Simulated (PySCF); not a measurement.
Compound: Al(NCMe)F3, C2H3AlF3N.
Structure used (PBE0-D3(BJ)/def2-SVP), in Å, numbered top down from 1:
```
atom  x, y, z in Å
Al1    0.0259   -0.0056   -2.3658
N2     0.0336   -0.0028   -0.3732
C3     0.0174   -0.0072    0.7761
C4    -0.0023   -0.0102    2.2195
H5    -1.0421   -0.0644    2.5729
H6     0.4641    0.9114    2.5961
H7     0.5571   -0.8791    2.5946
F8     1.6593   -0.0075   -2.6851
F9    -0.7935    1.4120   -2.6684
F10   -0.7948   -1.4234   -2.6622
```

Lines to be assigned: C 1s: 294.24 (area 1), 294.98 (area 1) eV; N 1s: 407.67 eV; F 1s: 691.00 eV; Al 1s: 1567.92 eV.

Computed, not measured: delta-SCF UKS SCAN, pcX-2 on the ionised atom, pcseg-1 elsewhere, spin-free X2C (PySCF). Geometry: PBE0-D3(BJ)/def2-SVP; no solvent, vibrations or thermal averaging.

Q: Which carbon gives which C 1s line?

A: 294.24 eV: C4 (carbon bonded to C and 3 H); 294.98 eV: C3 (carbon bonded to C and N). The listed C 1s values span 0.74 eV, from C4 (bonded to C and 3 H) to C3 (bonded to N and C).

Bonded neighbours of each site: Al1: 3 F and N; N2: C and Al; C3: N and C; C4: C and 3 H; F8/F9/F10: Al.

Q: Give the binding energy of F 1s of F8/F9/F10 in hartree and in kJ/mol.

A: 691.00 eV = 25.3938 Eh = 66671 kJ/mol.

The first atom of each set that the bonding makes equivalent was ionised and stands for the set.

Run time: the PySCF run behind this (10 atoms in its input) took 73 s (wall time) on one thread of Intel Xeon at 2.7 GHz, with a peak memory of 0.52 GiB. The host was shared, so the time is rough.
